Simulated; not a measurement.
The numbers below are computed, except where a source is named.
Dispersion coefficients C6 (hartree bohr^6) between ground-configuration atoms and ions, from the Casimir-Polder integral (3/pi) of alpha_A(iw) alpha_B(iw). Code: a radial shooting solver on a logarithmic mesh with Libxc functionals. Model: scalar-relativistic Kohn-Sham, exchange-only LDA, spin-polarised, spherical densities, finite nucleus; open shells are filled with parallel spins first (spin-orbit coupling, left out, can overturn this in heavy ions); Fermi nuclear charge, rms radius of each element as measured or else 0.836 A^(1/3) + 0.57 fm. Response by self-consistent Sternheimer equations with the Hartree and adiabatic exchange-only LDA kernel, the relativistic mass of each level held fixed and spin-orbit coupling left out. For heavy and open-shell atoms this level of theory can miss by tens of per cent.

\begin{tabular}{lrrrrrrrr}
C6 & Pt & Au+ & Hg2+ & Tl3+ & Pb4+ & Bi5+ & At7+ & Rn8+ \\ \hline
Pt & 402.8 &  &  &  &  &  &  &  \\
Au+ & 204.4 & 113.1 &  &  &  &  &  &  \\
Hg2+ & 135.3 & 78.42 & 55.83 &  &  &  &  &  \\
Tl3+ & 97.50 & 58.34 & 42.32 & 32.52 &  &  &  &  \\
Pb4+ & 74.17 & 45.41 & 33.40 & 25.94 & 20.87 &  &  &  \\
Bi5+ & 58.59 & 36.49 & 27.13 & 21.25 & 17.22 & 14.29 &  &  \\
At7+ & 39.49 & 25.19 & 19.03 & 15.10 & 12.36 & 10.35 & 7.605 &  \\
Rn8+ & 33.33 & 21.45 & 16.29 & 12.99 & 10.68 & 8.976 & 6.635 & 5.803 \\
\end{tabular}

Static polarisabilities (bohr^3): Pt ([Xe] 4f14 5d9 6s1) 41.26, Au+ ([Xe] 4f14 5d10) 15.04, Hg2+ ([Xe] 4f14 5d10) 8.439, Tl3+ ([Xe] 4f14 5d10) 5.507, Pb4+ ([Xe] 4f14 5d10) 3.917, Bi5+ ([Xe] 4f14 5d10) 2.948, At7+ ([Xe] 4f14 5d10) 1.860, Rn8+ ([Xe] 4f14 5d10) 1.533. The combination rule 2 Ca Cb / ((alpha_b/alpha_a) Ca + (alpha_a/alpha_b) Cb) gives 27.32 for Rn8+-Pt, against 33.33 from the integral.

Time and hardware: 8 timed runs behind this needed 1.6 to 2 s of wall time each (median 1.7 s), on one thread (processor not recorded).
